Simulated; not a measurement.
Results of a calculation; reference values are marked as such.
Effect of the nuclear size on the californium ion Cf2+, [Rn] 5f10. Level of theory: Dirac Kohn-Sham, relativistic LDA (MacDonald-Vosko exchange, VWN5 correlation), spin-unpolarised, spherical densities, finite nucleus; open shells are shared between the two j in proportion to 2j + 1; Fermi nuclear charge, rms radius 5.84 fm (a radial shooting solver on a logarithmic mesh with Libxc functionals). The rms radius is varied about that value; shifts are against it.

rms radius (fm)	total energy shift (eV)	density at nucleus (e/bohr^3)	1s1/2 shift (meV)	2s1/2 shift (meV)	5p1/2 shift (meV)	6s1/2 shift (meV)	6p1/2 shift (meV)	5f7/2 shift (meV)	7s1/2 (empty) shift (meV)
4.7625	-220	1.153e+07	-83100	-15000	-22.7	-53.4	-3.77	3.22	-7.69
5.3351	-106	1.07e+07	-39800	-7170	-10.9	-25.6	-1.81	1.54	-3.68
5.8435	0	1.008e+07	0.000	0.000	0.000	0.000	0.000	0.000	0.000
6.3694	113	9.524e+06	42500	7640	11.7	27.2	1.94	-1.65	3.93
7.1875	294	8.793e+06	111000	19900	30.7	71.1	5.09	-4.30	10.3

Slopes of the eigenvalues against <r^2> in GHz/fm^2, as finite differences over the two radii next to the reference (eigenvalue slopes, not the field-shift constants of lines): 1s1/2 1640000, 2s1/2 296000, 5p1/2 452, 6s1/2 1050, 6p1/2 75.0, 5f7/2 -63.7, 7s1/2 (empty) 152.

Cost: 5 timed runs behind this took 0.23 s of wall time each, on one thread (processor not recorded).
